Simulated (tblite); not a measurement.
C6H7O (doublet state).
InChI=1S/C6H7O/c1-5-3-4-6(2)7-5/h3H,1-2H3

Structure optimised with GFN2-xTB, isolated species. This method treats the open shell by occupation alone, without spin polarisation.

Take the most abundant isotopes and a rigid rotor. 

(1) Give the principal moments of inertia and the rotational constants in GHz.

(2) What kind of rotor is it?

(3) Is it planar, by Δ = Ic − Ia − Ib?

(4) Give the other two planar moments, Paa and Pbb, and the rms extents of the mass along the axes.

(5) Give the coordinates in the principal-axis frame, origin at the centre of mass.

(6) Where do the levels up to J = 5 lie, in cm⁻¹?

(7) Estimate the classical rotational partition function at 10 K, 25 K and 50 K.

Results:

(1) Ia = 74.76, Ib = 236.61, Ic = 305.11 u·Å²; 505379 MHz·u·Å²/I gives 6760, 2136 and 1656 MHz, that is A = 6.7597, B = 2.1359, C = 1.6564 GHz.

(2) An asymmetric top; Ray's κ = -0.812.

(3) Not planar: Δ = Ic − Ia − Ib = -6.26 u·Å². For a rigid frame Δ = −2 Σ m c², so Σ m c² = 3.13 u·Å² lies off the ab plane, practically all of it from hydrogen. The atom farthest from that plane is 0.88 Å away.

(4) Paa = Σ m a² = (Ib + Ic − Ia)/2 = 233.47 and Pbb = Σ m b² = (Ia + Ic − Ib)/2 = 71.63 u·Å². With the mass M = 95.05 u, the rms extents √(P/M) along a, b and c are 1.57, 0.87, 0.18 Å.

(5) The sense of each axis is arbitrary; atoms in the order of the calculation.
| atom | mass (u) | a (Å) | b (Å) | c (Å) |
| --- | --- | --- | --- | --- |
| C1 | 12.000 | 2.479 | 0.580 | 0.000 |
| C2 | 12.000 | 1.122 | -0.019 | -0.001 |
| C3 | 12.000 | 0.672 | -1.294 | 0.000 |
| C4 | 12.000 | -0.736 | -1.294 | 0.000 |
| C5 | 12.000 | -1.079 | 0.028 | 0.000 |
| C6 | 12.000 | -2.406 | 0.698 | 0.000 |
| O7 | 15.995 | 0.033 | 0.808 | 0.000 |
| H8 | 1.008 | 2.621 | 1.201 | 0.884 |
| H9 | 1.008 | 3.223 | -0.211 | -0.003 |
| H10 | 1.008 | 2.620 | 1.208 | -0.879 |
| H11 | 1.008 | -1.394 | -2.137 | -0.001 |
| H12 | 1.008 | -3.195 | -0.047 | -0.006 |
| H13 | 1.008 | -2.514 | 1.326 | 0.884 |
| H14 | 1.008 | -2.507 | 1.334 | -0.879 |

(6) Above 0(0,0):
J = 1: 1(0,1) 0.1265, 1(1,1) 0.2807, 1(1,0) 0.2967
J = 2: 2(0,2) 0.3783, 2(1,2) 0.5177, 2(1,1) 0.5657, 2(2,1) 1.0284, 2(2,0) 1.0296
J = 3: 3(0,3) 0.7531, 3(1,3) 0.8725, 3(1,2) 0.9684, 3(2,2) 1.4079, 3(2,1) 1.4138, 3(3,1) 2.2198, 3(3,0) 2.2198
J = 4: 4(0,4) 1.2477, 4(1,4) 1.3443, 4(1,3) 1.5039, 4(2,3) 1.9130, 4(2,2) 1.9303, 4(3,2) 2.7280, 4(3,1) 2.7283, 4(4,1) 3.8616, 4(4,0) 3.8616
J = 5: 5(0,5) 1.8583, 5(1,5) 1.9322, 5(1,4) 2.1706, 5(2,4) 2.5429, 5(2,3) 2.5820, 5(3,3) 3.3640, 5(3,2) 3.3655, 5(4,2) 4.4967, 5(4,1) 4.4967, 5(5,1) 5.9543, 5(5,0) 5.9543
Those of J = 1 are B + C, A + C and A + B.

(7) Point group Cs, symmetry number σ = 1; q = (√π/σ)·√((kT/h)³/(ABC)), k/h = 20836.6 MHz/K: 1090 at 10 K, 4310 at 25 K, 12200 at 50 K.

For this open shell read J as N, the rotation without spin; fine and hyperfine splittings come on top. Its GFN2-xTB frequencies are all real (lowest 48 cm⁻¹). No vibrational averaging or centrifugal distortion is included, and the geometry carries the error of its method.

The run took 0.1 s of wall time on one thread of an Arm Neoverse V1, no GPU, shared host with 32 logical CPUs at a one-minute load of 14. This is the geometry optimisation.

These are computed values.
